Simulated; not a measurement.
The numbers below are computed, except where a source is named.
Problem. All-electron atom: Fl in [Rn] 5f14 6d10 7s2 7p2 (a chosen configuration; the ground configuration is not known). Level of theory: Dirac Kohn-Sham, exchange-only LDA, spin-unpolarised, spherical densities, finite nucleus; open shells fill j = l - 1/2 first; Fermi nuclear charge, rms radius 6.1 fm (estimated from 0.836 A^(1/3) + 0.57 fm) (a radial shooting solver on a logarithmic mesh with Libxc functionals). Some entries of the table are withheld. Estimate them.

orbital  occ.  eigenvalue (hartree)  <1/r> (bohr^-1)  <r> (bohr)
1s1/2       2             -7378.199            194.6    0.009494
2s1/2       2             -1512.268            52.52     0.03889
2p1/2       2             -1477.721            53.58     0.02993
2p3/2       4             -1036.748            29.37     0.04370
3s1/2       2             -406.7445            18.28      0.1034
3p1/2       2             -388.9299            18.44     0.09527
3p3/2       4             -282.0049            12.00      0.1198
3d3/2       4                   (1)            11.90      0.1020
3d5/2       6                   (2)            10.98      0.1086
4s1/2       2             -117.0695            7.749      0.2220
4p1/2       2             -108.1511              (3)      0.2170
4p3/2       4             -77.50695              (4)      0.2617
4d3/2       4             -63.41641            5.353      0.2528
4d5/2       6             -58.56738            5.024      0.2645
4f5/2       6             -40.08623            4.815      0.2435
4f7/2       8             -38.65083            4.693      0.2489
5s1/2       2             -30.83369            3.586      0.4377
5p1/2       2             -26.77291            3.495      0.4434
5p3/2       4             -17.84788            2.644      0.5304
5d3/2       4             -11.88319            2.444      0.5584
5d5/2       6             -10.63714            2.306      0.5840
6s1/2       2              -5.76671            1.605      0.8861
6p1/2       2              -4.25901            1.498      0.9396
5f5/2       6              -3.56139            1.948      0.6671
5f7/2       8              -3.29018            1.897      0.6830
6p3/2       4              -2.32019            1.133       1.167
6d3/2       4              -0.58575           0.8716       1.500
7s1/2       2              -0.44869           0.5819       2.229
6d5/2       6              -0.42860           0.8013       1.625
7p1/2       2              -0.15053           0.4503       2.872
7p3/2       0              -0.02970           0.2738       4.723

Solution. 
(1) 3d3/2 eigenvalue (hartree): -253.1279
(2) 3d5/2 eigenvalue (hartree): -235.2786
(3) 4p1/2 <1/r> (bohr^-1): 7.708
(4) 4p3/2 <1/r> (bohr^-1): 5.518

Timing: the run behind this took 0.22 s (wall time) on one thread (processor not recorded).
